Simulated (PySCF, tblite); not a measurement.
Isomers of C5H11NO2Si, one GFN2-xTB conformer each. Single-point energies are computed at PBE0/pcSseg-1 (PySCF, gas phase, no added dispersion term), electronic only.

Problem. Rank them by PBE0/pcSseg-1 energy, lowest first (kcal/mol).
A. `[CH3:1][O:2][SiH:3]([C:4]#[C:5][CH2:6][NH2:7])[O:8][CH3:9]` with C1–O2–Si3–C4 57°, C5–C6–N7–H -59° and 59°, O2–Si3–O8–C9 -57°
B. `[CH3:1][SiH2:2][CH2:3][CH2:4][C:5](=[O:6])[C:7]([NH2:8])=[O:9]` with C1–Si2–C3–C4 179°, Si2–C3–C4–C5 -68°, C3–C4–C5–O6 -1°, C4–C5–C7–N8 -178°, C5–C7–N8–H 180° and -1°
C. `[CH3:1][C@:2]1([O:3][CH:4]=[O:5])[CH2:6][CH2:7][NH:8][SiH2:9]1` with C1–C2–O3–C4 89°, C2–O3–C4–O5 4°, C1–C2–C6–C7 -85°, C2–C6–C7–N8 -40°, C6–C7–N8–Si9 25°, C7–N8–Si9–C2 -3°

Solution. B (0.0), C (4.5), A (21.3).

As drawn, the lowest has a C=O bond and a C(=O)–N unit, which the highest lacks; the highest has a C≡C bond and an Si–O bond, which the lowest lacks. GFN2-xTB itself gives, in the same order: 37.1, 0.0, 20.0. GFN2-xTB puts C[C@]1(OC=O)CCN[SiH2]1 lowest instead; measured from each level's own lowest isomer, the values differ by up to 37.1 kcal/mol (C[SiH2]CCC(=O)C(N)=O: 37.1 against 0.0).

Problem. Which frontier levels, dipoles and rotational constants go with these structures?

Solution. 
```
                SMILES  HOMO (eV, PBE0/pcSseg-1)  LUMO (eV)  dipole (D)       A, B, C (MHz)
  C[SiH2]CCC(=O)C(N)=O                     -7.24      -1.89        1.37  3495, 591.2, 546.0
C[C@]1(OC=O)CCN[SiH2]1                     -6.35       0.00        2.08    2334, 1249, 1018
      CO[SiH](C#CCN)OC                     -7.19       0.06        1.34  1817, 672.8, 536.7
```

Problem. What happens when harmonic zero-point energies from GFN2-xTB frequencies are added?

Solution. 
```csv
SMILES,ZPE (kcal/mol),electronic (kcal/mol),with ZPE (kcal/mol)
C[SiH2]CCC(=O)C(N)=O,95.2,0.0,0.0
C[C@]1(OC=O)CCN[SiH2]1,98.3,4.5,7.5
CO[SiH](C#CCN)OC,97.1,21.3,23.1
```

The zero-point energies span 3.1 kcal/mol. The order is unchanged.

Wall time of the runs with 20 atoms in the input: PBE0/pcSseg-1 NMR shielding in PySCF (3 runs), 38 to 78 s each. They ran on one thread of various Arm Neoverse and Intel Xeon processors. Each time covers all that its run computed. The hosts were shared with other jobs, which can slow a run.
